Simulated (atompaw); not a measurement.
**Scattering properties, PAW (atompaw) potential for Zr**

zirconium, PAW, made with atompaw 4.2.0.5 (PBE, scalar-relativistic). Core [Kr], reference 4d2 5s2 5p0. Waves: 5s (bound): rc 3.00 bohr; 5s channel at 2.35 Ry: rc 3.00 bohr; 5p (bound, empty): rc 3.00 bohr; 5p channel at 0.35 Ry: rc 3.00 bohr; 4d (bound): rc 0.55 bohr; 4d channel at 4.6 Ry: rc 0.55 bohr. Local part: troulliermartins scheme with l = 3 at 0 Ry, radius 2.20 bohr. Core correction: smooth core density matched at 1.95 bohr. Augmentation charge: sinc compensation charge, radius 2.80 bohr; PAW radius 3.00 bohr; waves and projectors: custom polynom vanderbiltortho.

The phase is arctan(r·u′/u) with u = r·R(r), unwrapped; energies in Ry, scanned from -2 to 5 Ry. A pole is an energy at which the radial function vanishes at the test radius. The pseudo phase is shifted by a multiple of π to meet the all-electron one at the reference energy, and phase errors are pseudo minus all-electron; the curves can meet again beyond the range given. Levels narrower than the energy grid can be missing from the lists of poles.

```tsv
channel	radius (bohr)	reference energy (Ry)	poles, all-electron	poles, pseudo	unbroken range about the reference energy with phases within 0.05 rad	phase error 1 Ry above the reference energy (rad)
s	3.02	-0.33	1.67	1.67	below 4.0	-0.001
p	3.02	-0.11	2.66	2.63	below 4.4	-0.000
d	3.02	-0.26	0.13, 4.54	0.13, 4.54	the whole range	+0.000
```

Note: ghost states, extra bound levels that the all-electron valence spectrum of the same l lacks: s at -512.1 eV, d at -499.7 eV, p at -34.0 eV. A true bound ghost makes a file unfit for plane-wave use. The 4d radius (0.55 bohr) lies inside the outermost node of the all-electron wave (0.58 bohr), which a nodeless pseudo-wave cannot match soundly.

Phases in the s channel:

| E (Ry) | all-electron | pseudo |
| --- | --- | --- |
| -2.00 | 1.280 | 1.277 |
| -1.76 | 1.250 | 1.248 |
| -1.52 | 1.210 | 1.208 |
| -1.28 | 1.155 | 1.153 |
| -1.04 | 1.072 | 1.070 |
| -0.80 | 0.935 | 0.934 |
| -0.56 | 0.680 | 0.680 |
| -0.32 | 0.173 | 0.173 |
| -0.08 | -0.529 | -0.530 |
| 0.16 | -0.991 | -0.992 |
| 0.40 | -1.222 | -1.223 |
| 0.64 | -1.350 | -1.351 |
| 0.88 | -1.430 | -1.431 |
| 1.12 | -1.486 | -1.487 |
| 1.36 | -1.528 | -1.529 |
| 1.60 | -1.562 | -1.562 |
| 1.84 | -1.591 | -1.591 |
| 2.08 | -1.618 | -1.618 |
| 2.32 | -1.643 | -1.643 |
| 2.56 | -1.668 | -1.668 |
| 2.80 | -1.694 | -1.695 |
| 3.04 | -1.724 | -1.725 |
| 3.28 | -1.759 | -1.762 |
| 3.52 | -1.803 | -1.809 |
| 3.76 | -1.861 | -1.877 |
| 4.00 | -1.948 | -1.986 |
| 4.24 | -2.089 | -2.193 |
| 4.48 | -2.357 | -2.681 |
| 4.72 | -2.902 | -3.575 |
| 4.96 | -3.627 | -4.134 |

Cost: the atompaw run behind this took 9 s (wall time) on one thread (processor not recorded).
